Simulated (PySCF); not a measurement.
PySCF input for CH3Cl2Ga, SMILES [Ga]([CH3])([Cl])[Cl], M06-2X/def2-TZVP. Coordinates come from a PBE-D3(BJ)/def2-SVP optimisation. The structure was generated by enumeration; whether it is a known compound was not checked.

```python
import numpy as np
from pyscf import gto, scf, dft, lo
from pyscf.data import radii
from pyscf.prop.polarizability import rks as pol

mol = gto.M(
    atom='''
    Ga    0.22979861   -0.08673956    0.15260581
    Cl   -1.55263570   -1.29117469   -0.07317686
    Cl    0.12540749    1.82915878   -0.84636112
    C     1.80292283   -0.67963886    1.15249935
    H     2.25880647    0.17966886    1.67981783
    H     2.54112742   -1.08838529    0.43375458
    H     1.52165176   -1.47025389    1.87279679
    ''',
    basis='def2-TZVP',
    charge=0,
    spin=0,
    max_memory=1600,
    verbose=4,
)
mf = dft.RKS(mol, xc='m06-2x').density_fit(auxbasis='def2-universal-jkfit')
mf.grids.level = 4
mf.conv_tol = 1e-10
mf.max_cycle = 100
mf.kernel()
mf.analyze()

# [left out here: the lines that compute and print the populations, bond orders and multipoles]
```

Log of the run:

```
PySCF version 2.14.0

[INPUT] verbose = 4
[INPUT] num. atoms = 7
[INPUT] num. electrons = 74
[INPUT] charge = 0
[INPUT] spin (= nelec alpha-beta = 2S) = 0
[INPUT] symmetry False subgroup None
[INPUT] Mole.unit = angstrom
[INPUT] Symbol           X                Y                Z      unit          X                Y                Z       unit  Magmom
[INPUT]  1 Ga     0.229798610000  -0.086739560000   0.152605810000 AA    0.434256436706  -0.163914012565   0.288383185917 Bohr   0.0
[INPUT]  2 Cl    -1.552635700000  -1.291174690000  -0.073176860000 AA   -2.934056244222  -2.439966543070  -0.138284224056 Bohr   0.0
[INPUT]  3 Cl     0.125407490000   1.829158780000  -0.846361120000 AA    0.236985810069   3.456609132544  -1.599390719280 Bohr   0.0
[INPUT]  4 C      1.802922830000  -0.679638860000   1.152499350000 AA    3.407030372426  -1.284331309012   2.177908130239 Bohr   0.0
[INPUT]  5 H      2.258806470000   0.179668860000   1.679817830000 AA    4.268525596696   0.339524938513   3.174395637861 Bohr   0.0
[INPUT]  6 H      2.541127420000  -1.088385290000   0.433754580000 AA    4.802034871423  -2.056750116105   0.819677361476 Bohr   0.0
[INPUT]  7 H      1.521651760000  -1.470253890000   1.872796790000 AA    2.875505083362  -2.778377185676   3.539073020065 Bohr   0.0

nuclear repulsion = 422.291756402956
number of shells = 65
number of NR pGTOs = 296
number of NR cGTOs = 171
basis = def2-TZVP
ecp = {}


[settings echo left out]
init E= -2884.85123777822
  HOMO = -0.344750938934489  LUMO = -0.0503499139773567  gap/eV = 8.01106
cycle= 1 E= -2885.21146012913  delta_E= -0.36  |g|= 0.61  |ddm|= 2.06
  HOMO = -0.339977973727019  LUMO = -0.0661132872789985  gap/eV = 7.45224
cycle= 2 E= -2885.2059248696  delta_E= 0.00554  |g|= 0.729  |ddm|= 0.899
  HOMO = -0.364799750984195  LUMO = -0.0285389337879183  gap/eV = 9.15012
cycle= 3 E= -2885.28202488529  delta_E= -0.0761  |g|= 0.0311  |ddm|= 0.437
  HOMO = -0.370457014429514  LUMO = -0.0278024872783661  gap/eV = 9.32410
cycle= 4 E= -2885.28222762742  delta_E= -0.000203  |g|= 0.0186  |ddm|= 0.0467
  HOMO = -0.368628885985155  LUMO = -0.027816542042756  gap/eV = 9.27398
cycle= 5 E= -2885.28229599403  delta_E= -6.84e-05  |g|= 0.00296  |ddm|= 0.0152
  HOMO = -0.368679981755227  LUMO = -0.027737635535494  gap/eV = 9.27751
cycle= 6 E= -2885.28229780183  delta_E= -1.81e-06  |g|= 0.00126  |ddm|= 0.00389
  HOMO = -0.368706527004133  LUMO = -0.0278061443277194  gap/eV = 9.27637
cycle= 7 E= -2885.28229817673  delta_E= -3.75e-07  |g|= 0.00024  |ddm|= 0.00115
  HOMO = -0.36873167217729  LUMO = -0.0278220845029386  gap/eV = 9.27662
cycle= 8 E= -2885.28229819545  delta_E= -1.87e-08  |g|= 0.000106  |ddm|= 0.000347
  HOMO = -0.368722595193758  LUMO = -0.0278103183708245  gap/eV = 9.27670
cycle= 9 E= -2885.28229819867  delta_E= -3.21e-09  |g|= 1.4e-05  |ddm|= 9.15e-05
  HOMO = -0.368723442468927  LUMO = -0.0278110756344684  gap/eV = 9.27670
cycle= 10 E= -2885.28229819876  delta_E= -9.09e-11  |g|= 2.09e-06  |ddm|= 2.79e-05
  HOMO = -0.368723635828007  LUMO = -0.0278110706902046  gap/eV = 9.27670
Extra cycle  E= -2885.28229819879  delta_E= -3.18e-11  |g|= 1.09e-06  |ddm|= 3.44e-06
converged SCF energy = -2885.28229819879
**** SCF Summaries ****
Total Energy =                       -2885.282298198787885
Nuclear Repulsion Energy =             422.291756402955514
One-electron Energy =                -4851.051956298704681
Two-electron Energy =                 1543.477901696961680
Two-electron Coulomb Energy =         1681.707108638217960
DFT Exchange-Correlation Energy =     -138.229206941256336
HOMO-LUMO gap [eV] =                     9.276703409033129
**** MO energy ****
MO #1   energy= -374.802628133913  occ= 2
MO #2   energy= -102.629142635627  occ= 2
MO #3   energy= -102.629046664118  occ= 2
MO #4   energy= -46.6768084418213  occ= 2
MO #5   energy= -41.4331606154287  occ= 2
MO #6   energy= -41.4300774650388  occ= 2
MO #7   energy= -41.4291688806571  occ= 2
MO #8   energy= -10.5573070957216  occ= 2
MO #9   energy= -9.79272136350083  occ= 2
MO #10  energy= -9.79262836955829  occ= 2
MO #11  energy= -7.51288790295877  occ= 2
MO #12  energy= -7.51279566207924  occ= 2
MO #13  energy= -7.51066768328095  occ= 2
MO #14  energy= -7.5105703476292   occ= 2
MO #15  energy= -7.51011150304497  occ= 2
MO #16  energy= -7.51002154986275  occ= 2
MO #17  energy= -5.80664424717606  occ= 2
MO #18  energy= -4.08449761669795  occ= 2
MO #19  energy= -4.07765671633045  occ= 2
MO #20  energy= -4.07470176442687  occ= 2
MO #21  energy= -1.05270209598101  occ= 2
MO #22  energy= -1.04833452506819  occ= 2
MO #23  energy= -1.04732774645372  occ= 2
MO #24  energy= -1.04527665646116  occ= 2
MO #25  energy= -1.04344649703946  occ= 2
MO #26  energy= -0.905621876597737 occ= 2
MO #27  energy= -0.89004228154568  occ= 2
MO #28  energy= -0.797515890174438 occ= 2
MO #29  energy= -0.515304442812362 occ= 2
MO #30  energy= -0.494360235799525 occ= 2
MO #31  energy= -0.491198591722723 occ= 2
MO #32  energy= -0.426075610149566 occ= 2
[...]
MO #158 energy= 4.16334803681125   occ= 0
MO #159 energy= 4.25109027259768   occ= 0
MO #160 energy= 4.31320175491311   occ= 0
MO #161 energy= 4.36703753214418   occ= 0
MO #162 energy= 5.58649243903787   occ= 0
MO #163 energy= 10.8114982746301   occ= 0
MO #164 energy= 10.8162316405167   occ= 0
MO #165 energy= 10.8385651091064   occ= 0
MO #166 energy= 10.8426309566359   occ= 0
MO #167 energy= 11.078311072568    occ= 0
MO #168 energy= 11.1406396635418   occ= 0
MO #169 energy= 22.2229980987342   occ= 0
MO #170 energy= 24.9072916851439   occ= 0
MO #171 energy= 25.149881954158    occ= 0
 ** Mulliken pop on meta-lowdin orthogonal AOs  **
 ** Mulliken pop  **
pop of  0 Ga 1s           1.99997
pop of  0 Ga 2s           1.99958
pop of  0 Ga 3s           1.99632
pop of  0 Ga 4s           0.90806
pop of  0 Ga 5s           0.00747
pop of  0 Ga 6s           0.00151
pop of  0 Ga 2px          1.99996
pop of  0 Ga 2py          1.99996
pop of  0 Ga 2pz          1.99996
pop of  0 Ga 3px          1.99987
pop of  0 Ga 3py          1.99986
pop of  0 Ga 3pz          1.99985
pop of  0 Ga 4px          0.49133
pop of  0 Ga 4py          0.42627
pop of  0 Ga 4pz          0.33803
pop of  0 Ga 5px          0.01037
pop of  0 Ga 5py          0.01130
pop of  0 Ga 5pz          0.00486
pop of  0 Ga 6px          0.00036
pop of  0 Ga 6py          0.00044
pop of  0 Ga 6pz          0.00028
pop of  0 Ga 3dxy         1.99944
pop of  0 Ga 3dyz         1.99926
pop of  0 Ga 3dz^2        1.99946
pop of  0 Ga 3dxz         1.99903
pop of  0 Ga 3dx2-y2      1.99943
pop of  0 Ga 4dxy         0.00294
pop of  0 Ga 4dyz         0.00220
pop of  0 Ga 4dz^2        0.00149
pop of  0 Ga 4dxz         0.00176
pop of  0 Ga 4dx2-y2      0.00310
pop of  0 Ga 5dxy         0.00121
pop of  0 Ga 5dyz         0.00144
pop of  0 Ga 5dz^2        0.00104
pop of  0 Ga 5dxz         0.00122
pop of  0 Ga 5dx2-y2      0.00159
pop of  0 Ga 6dxy         0.00055
pop of  0 Ga 6dyz         0.00042
pop of  0 Ga 6dz^2        0.00024
pop of  0 Ga 6dxz         0.00019
pop of  0 Ga 6dx2-y2      0.00056
pop of  0 Ga 4f-3         0.00109
pop of  0 Ga 4f-2         0.00081
pop of  0 Ga 4f-1         0.00077
pop of  0 Ga 4f+0         0.00049
pop of  0 Ga 4f+1         0.00026
pop of  0 Ga 4f+2         0.00059
pop of  0 Ga 4f+3         0.00120
pop of  1 Cl 1s           1.99999
pop of  1 Cl 2s           1.99975
pop of  1 Cl 3s           1.84366
pop of  1 Cl 4s           0.00083
pop of  1 Cl 5s           0.00022
pop of  1 Cl 2px          1.99997
pop of  1 Cl 2py          1.99998
pop of  1 Cl 2pz          1.99998
pop of  1 Cl 3px          1.72322
pop of  1 Cl 3py          1.82843
pop of  1 Cl 3pz          1.90164
pop of  1 Cl 4px          0.00090
pop of  1 Cl 4py          0.00086
pop of  1 Cl 4pz          0.00061
pop of  1 Cl 5px          0.00017
pop of  1 Cl 5py          0.00011
pop of  1 Cl 5pz          0.00005
pop of  1 Cl 6px          0.00005
pop of  1 Cl 6py          0.00007
pop of  1 Cl 6pz          0.00005
pop of  1 Cl 3dxy         0.00562
pop of  1 Cl 3dyz         0.00098
pop of  1 Cl 3dz^2        0.00196
pop of  1 Cl 3dxz         0.00207
pop of  1 Cl 3dx2-y2      0.00302
pop of  1 Cl 4dxy         0.00025
pop of  1 Cl 4dyz         0.00006
pop of  1 Cl 4dz^2        0.00009
pop of  1 Cl 4dxz         0.00014
pop of  1 Cl 4dx2-y2      0.00020
pop of  1 Cl 4f-3         0.00033
pop of  1 Cl 4f-2         0.00012
pop of  1 Cl 4f-1         0.00006
pop of  1 Cl 4f+0         0.00007
pop of  1 Cl 4f+1         0.00013
pop of  1 Cl 4f+2         0.00003
pop of  1 Cl 4f+3         0.00018
pop of  2 Cl 1s           1.99999
pop of  2 Cl 2s           1.99975
pop of  2 Cl 3s           1.84371
pop of  2 Cl 4s           0.00083
pop of  2 Cl 5s           0.00022
pop of  2 Cl 2px          1.99998
pop of  2 Cl 2py          1.99997
pop of  2 Cl 2pz          1.99998
pop of  2 Cl 3px          1.93000
pop of  2 Cl 3py          1.68372
pop of  2 Cl 3pz          1.83988
pop of  2 Cl 4px          0.00119
pop of  2 Cl 4py          0.00067
pop of  2 Cl 4pz          0.00054
pop of  2 Cl 5px          0.00005
pop of  2 Cl 5py          0.00019
pop of  2 Cl 5pz          0.00009
pop of  2 Cl 6px          0.00009
pop of  2 Cl 6py          0.00005
pop of  2 Cl 6pz          0.00004
pop of  2 Cl 3dxy         0.00194
pop of  2 Cl 3dyz         0.00496
pop of  2 Cl 3dz^2        0.00178
pop of  2 Cl 3dxz         0.00057
pop of  2 Cl 3dx2-y2      0.00440
pop of  2 Cl 4dxy         0.00014
pop of  2 Cl 4dyz         0.00023
pop of  2 Cl 4dz^2        0.00011
pop of  2 Cl 4dxz         0.00004
pop of  2 Cl 4dx2-y2      0.00020
pop of  2 Cl 4f-3         0.00020
pop of  2 Cl 4f-2         0.00007
pop of  2 Cl 4f-1         0.00016
pop of  2 Cl 4f+0         0.00009
pop of  2 Cl 4f+1         0.00000
pop of  2 Cl 4f+2         0.00027
pop of  2 Cl 4f+3         0.00012
pop of  3 C 1s            1.99995
pop of  3 C 2s            1.07582
pop of  3 C 3s            0.00114
pop of  3 C 4s            0.00234
pop of  3 C 5s            0.00018
pop of  3 C 2px           1.19174
pop of  3 C 2py           1.14416
pop of  3 C 2pz           1.15001
pop of  3 C 3px           0.00174
pop of  3 C 3py           0.00123
pop of  3 C 3pz           0.00107
pop of  3 C 4px           0.00026
pop of  3 C 4py           0.00031
pop of  3 C 4pz           0.00018
pop of  3 C 3dxy          0.00055
pop of  3 C 3dyz          0.00101
pop of  3 C 3dz^2         0.00038
pop of  3 C 3dxz          0.00077
pop of  3 C 3dx2-y2       0.00050
pop of  3 C 4dxy          0.00021
pop of  3 C 4dyz          0.00027
pop of  3 C 4dz^2         0.00008
pop of  3 C 4dxz          0.00020
pop of  3 C 4dx2-y2       0.00013
pop of  3 C 4f-3          0.00002
pop of  3 C 4f-2          0.00081
pop of  3 C 4f-1          0.00010
pop of  3 C 4f+0          0.00002
pop of  3 C 4f+1          0.00002
pop of  3 C 4f+2          0.00060
pop of  3 C 4f+3          0.00004
pop of  4 H 1s            0.85155
pop of  4 H 2s            0.00379
pop of  4 H 3s            0.00231
pop of  4 H 2px           0.00022
pop of  4 H 2py           0.00038
pop of  4 H 2pz           0.00018
pop of  5 H 1s            0.85043
pop of  5 H 2s            0.00369
pop of  5 H 3s            0.00224
pop of  5 H 2px           0.00042
pop of  5 H 2py           0.00011
pop of  5 H 2pz           0.00027
pop of  6 H 1s            0.85213
pop of  6 H 2s            0.00383
pop of  6 H 3s            0.00233
pop of  6 H 2px           0.00012
pop of  6 H 2py           0.00034
pop of  6 H 2pz           0.00030
 [note: PySCF takes these on meta-Lowdin orbitals]
 ** Mulliken atomic charges  **
charge of    0Ga =      0.78257
charge of    1Cl =     -0.31587
charge of    2Cl =     -0.31623
charge of    3C =     -0.57584
charge of    4H =      0.14159
charge of    5H =      0.14284
charge of    6H =      0.14094
Dipole moment(X, Y, Z, Debye):  2.30822, -0.86927,  1.47187
Mulliken charges [ 0.7369 -0.2954 -0.2956 -0.6682  0.1741  0.1744  0.1739] spin [0. 0. 0. 0. 0. 0. 0.]
lowdin charges [-0.2214  0.1503  0.1499 -0.5109  0.1435  0.1463  0.1425] spin [0. 0. 0. 0. 0. 0. 0.]
meta_lowdin charges [ 0.7826 -0.3159 -0.3162 -0.5758  0.1416  0.1428  0.1409] spin [0. 0. 0. 0. 0. 0. 0.]
IAO charges [ 0.9027 -0.3342 -0.3345 -0.7441  0.1699  0.1708  0.1693] spin [0. 0. 0. 0. 0. 0. 0.]
bond order Ga1-Cl2: Mayer 1.116, Wiberg (Lowdin) 1.795
bond order Ga1-Cl3: Mayer 1.116, Wiberg (Lowdin) 1.794
bond order Ga1-C4: Mayer 1.004, Wiberg (Lowdin) 1.198
bond order Ga1-H5: Mayer 0.011, Wiberg (Lowdin) 0.100
bond order C4-H5: Mayer 0.935, Wiberg (Lowdin) 0.898
bond order Ga1-H6: Mayer 0.017, Wiberg (Lowdin) 0.106
bond order C4-H6: Mayer 0.932, Wiberg (Lowdin) 0.893
bond order C4-H7: Mayer 0.936, Wiberg (Lowdin) 0.900
dipole / D [ 2.3082 -0.8693  1.4719] traceless quadrupole (Buckingham) / D A [[ 0.3261 -4.134  -0.4657]
 [-4.134  -4.2347  3.0212]
 [-0.4657  3.0212  3.9086]]
ESP charges [ 0.7226 -0.2959 -0.2968 -0.6348  0.1659  0.1751  0.1638]
Isotropic polarizability 61.9555263639
Polarizability anisotropy 13.5944388932
 [note: PySCF takes this from the diagonal elements only, so it depends on the axes; the off-diagonal elements are large here (xy 4.15, xz 7.40, yz -8.33 bohr^3) and the true, rotation-invariant anisotropy is larger]
```

Self-consistency was reached.
